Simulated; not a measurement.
trifluoromethane (CHF3), singlet, at a GFN2-xTB geometry. Base run: the program with BLYP/cc-pVDZ.

The program was given this input:
Input:
```yaml
crystal:
  periodic: [false, false, false]
  atoms:
    - {symbol: C, position_ang: [0.00184574, 0.00147866, 0.33702587]}
    - {symbol: H, position_ang: [0.00789083, 0.00632154, 1.44084271]}
    - {symbol: F, position_ang: [0.02727377, 1.24268325, -0.13386700]}
    - {symbol: F, position_ang: [1.06198689, -0.64643979, -0.13124532]}
    - {symbol: F, position_ang: [-1.09136790, -0.59793163, -0.11966522]}
basis:
  gaussian:
    orbitals: cc-pVDZ
hamiltonian:
  xc: blyp
```

The base run was repeated with changes; each row names its change, and settings that it needs were set with it.

| change | basis functions | E (Eh) |
|---|---|---|
| base | 61 | -338.20547 |
| basis = 3-21G | 38 | -336.32974 |
| basis = 6-31G | 38 | -338.09934 |
| basis = def2-SV(P) | 58 | -337.93397 |
| basis = def2-SVP | 61 | -337.93587 |
| basis = 6-31G* | 62 | -338.18123 |
| basis = 6-31G** | 65 | -338.18265 |
| basis = def2-SVPD | 97 | -337.96957 |
| basis = aug-cc-pVDZ | 101 | -338.24535 |
| basis = def2-TZVP | 130 | -338.35711 |
| basis = pcseg-2 | 134 | -338.35713 |
| basis = cc-pVQZ | 250 | -338.36934 |
| basis = def2-QZVP | 258 | -338.37879 |

Totals compare only among sets that treat the same electrons; sets with core potentials leave the core out.
